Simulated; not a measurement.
A made-up structure of CH4BClSi, closed shell:

B1  (-0.373, 1.509, -0.240)
C2  (0.661, 0.215, -0.535)
Si3  (0.028, -1.316, 0.419)
Cl4  (0.971, -3.384, 0.445)
H5  (-0.175, 2.720, -0.783)
H6  (-1.442, 1.341, 0.566)
H7  (1.650, 0.237, -1.237)
H8  (-1.319, -1.323, 1.366)
(Å)

It is relaxed with PBE-D4/def2-SVP and then PBE0-D4/def2-TZVP. Atoms count as bonded within 1.22 times the sum of their covalent radii (H–H: 0.88 Å). The end point is not checked to be a true minimum.

**Question.** Does its bonding change? (Judge from chemistry; the calculation decides.)

**Answer.** The calculation gives: No: no bond forms or breaks.

Where it ends: The first stage lowers the energy by 1.66 eV in 6 steps. It ends as CH₄BClSi ([BH2][CH][SiH][Cl]):
```xyz
8
angstrom
B -0.3332 1.3471 -0.2148
C 0.5902 0.1923 -0.4773
Si 0.0247 -1.1750 0.3739
Cl 0.8671 -3.0217 0.3963
H -0.1570 2.4284 -0.7001
H -1.2877 1.1980 0.5052
H 1.4733 0.2124 -1.1036
H -1.1774 -1.1814 1.2205
```

Labels in which every atom is bracketed show which atoms are joined, not bond orders.

For scale, one of the runs: PBE0-D4/def2-TZVP relaxation, 160 basis functions, launched by `dft run in.yaml --threads 2 --pin off --events-out ev --progress --plain --max-ram 4352MiB`. The run took about 32 s on 2 CPU threads of an Arm Neoverse V1 (shared host).
